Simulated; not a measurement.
Pr, 59 electrons, occupied as [Xe] 4f3 6s2.

All-electron calculation, scalar-relativistic Kohn-Sham, PBE, spin-polarised, spherical densities, finite nucleus; open shells are filled with parallel spins first (spin-orbit coupling, left out, can overturn this in heavy ions); Fermi nuclear charge, rms radius 4.8919 fm. Program: a radial shooting solver on a logarithmic mesh with Libxc functionals.

Energy parts (eV):
total: -251349.19
kinetic: 266926.15
electron-nucleus: -609796.98
Hartree: 97394.29
exchange-correlation: -5872.65

Orbitals (lengths in bohr, moments of r in powers of bohr):
| orbital | occ. | eigenvalue (eV) | <r^4> |
|---|---|---|---|
| 1s up | 1 | -41811.87 | 1.645e-06 |
| 1s down | 1 | -41811.87 | 1.645e-06 |
| 2s up | 1 | -6726.308 | 0.0002698 |
| 2s down | 1 | -6726.305 | 0.0002698 |
| 2p up | 3 | -6018.795 | 0.0001981 |
| 2p down | 3 | -6018.794 | 0.0001981 |
| 3s up | 1 | -1451.137 | 0.01087 |
| 3s down | 1 | -1450.425 | 0.01085 |
| 3p up | 3 | -1227.007 | 0.01136 |
| 3p down | 3 | -1226.298 | 0.01133 |
| 3d up | 5 | -912.2129 | 0.009360 |
| 3d down | 5 | -911.6638 | 0.009334 |
| 4s up | 1 | -289.0431 | 0.2785 |
| 4s down | 1 | -287.0044 | 0.2780 |
| 4p up | 3 | -215.8442 | 0.3666 |
| 4p down | 3 | -213.7792 | 0.3661 |
| 4d up | 5 | -111.1489 | 0.6172 |
| 4d down | 5 | -109.0509 | 0.6186 |
| 4f up | 3 | -1.8460 | 17.73 |
| 4f down | 0 | -0.0727 | 108.4 |
| 5s up | 1 | -39.5274 | 9.583 |
| 5s down | 1 | -38.1173 | 9.944 |
| 5p up | 3 | -21.8659 | 19.35 |
| 5p down | 3 | -20.7733 | 20.50 |
| 5d up | 0 | -2.1658 | 373.2 |
| 5d down | 0 | -1.7842 | 504.7 |
| 6s up | 1 | -3.5203 | 802.3 |
| 6s down | 1 | -3.3606 | 873.7 |
| 6p up | 0 | -1.2697 | 3063 |
| 6p down | 0 | -1.2068 | 3379 |

The highest occupied level is 4f up at -1.846 eV. The configuration is held as typed, so some empty levels lie below it. The density falls to 0.001 e/bohr^3 at r = 5.39 bohr. The electron density at the nucleus is 4.336e+05 e/bohr^3 (large components only). For comparison, the ionisation energy in NIST's Atomic Spectra Database is 5.470 eV (semi-empirical). In exact Kohn-Sham theory the highest level is minus the ionisation energy, but local and semilocal functionals leave it too shallow, through self-interaction and a potential that decays too fast; potentials with the right tail come closer. The spin density at the nucleus is 1.142 e/bohr^3 (1s 0.009, 2s -0.148, 3s -3.771, 4s -0.627, 5s 4.663, 6s 1.016). Spin moment in Bohr magnetons: 3. Summed over all electrons, <r^2> = 90.21 bohr^2, which gives a Langevin (diamagnetic) susceptibility term of -71.4 x 10^-6 cm^3/mol.

Run on one thread of a shared host, so times are rough (Intel(R) Xeon(R) Platinum 8259CL CPU @ 2.50GHz): 0.64 s of CPU time, 0.64 s wall, 15 iterations on 2440 mesh points.
